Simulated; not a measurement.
Ionisation ladder of aluminium, from Al I to Al VI. Each ion is in the ground configuration listed by NIST, and IE = E(next ion) - E(this ion). Method: non-relativistic Kohn-Sham, PBEsol, spin-unpolarised, spherical densities, point nucleus; computed with a radial shooting solver on a logarithmic mesh with Libxc functionals.

\begin{tabular}{lrrrrrrrrr}
species & configuration & E (hartree) & IE, Delta-SCF (eV) & -e(HOMO) (eV) & HOMO & <r> HOMO (bohr) & IE, NIST (eV) & kind & error (eV) \\ \hline
Al I & [Ne] 3s2 3p1 & -241.73863 & 5.746 & 2.697 & 3p & 3.43 & 5.986 & exp. & -0.240 \\
Al II & [Ne] 3s2 & -241.52747 & 19.137 & 14.749 & 3s & 2.38 & 18.829 & exp. & +0.309 \\
Al III & [Ne] 3s1 & -240.82419 & 28.109 & 23.608 & 3s & 2.21 & 28.448 & exp. & -0.339 \\
Al IV & [Ne] & -239.79120 & 120.95 & 103.97 & 2p & 0.598 & 119.99 & exp. & +1.0 \\
Al V & [He] 2s2 2p5 & -235.34639 & 156.94 & 138.44 & 2p & 0.567 & 153.83 & semi-emp. & +3.1 \\
Al VI & [He] 2s2 2p4 & -229.57912 & 195.83 & 175.91 & 2p & 0.539 & 190.49 & semi-emp. & +5.3 \\
\end{tabular}

Reference values: NIST Atomic Spectra Database (exp. = measured, semi-emp. = semi-empirical, theory = theoretical value adopted there). The ionisation energy per charge of the ion left behind rises most, in proportion, at Al IV ([Ne]), from 9.370 to 30.237 eV. Against the entries that are not theoretical the mean signed error is +0.3 % and the largest -4.0 %. Spin polarisation and multiplet splitting are left out, so open shells lie too high by an amount that depends on their filling.

Beside tabulated values, note that spin-unpolarised runs miss the spin-polarisation part of the exchange energy of open shells.

Run times: 7 timed runs behind this took 0.05 to 4.7 s of wall time each (median 0.06 s), on one thread (processor not recorded).
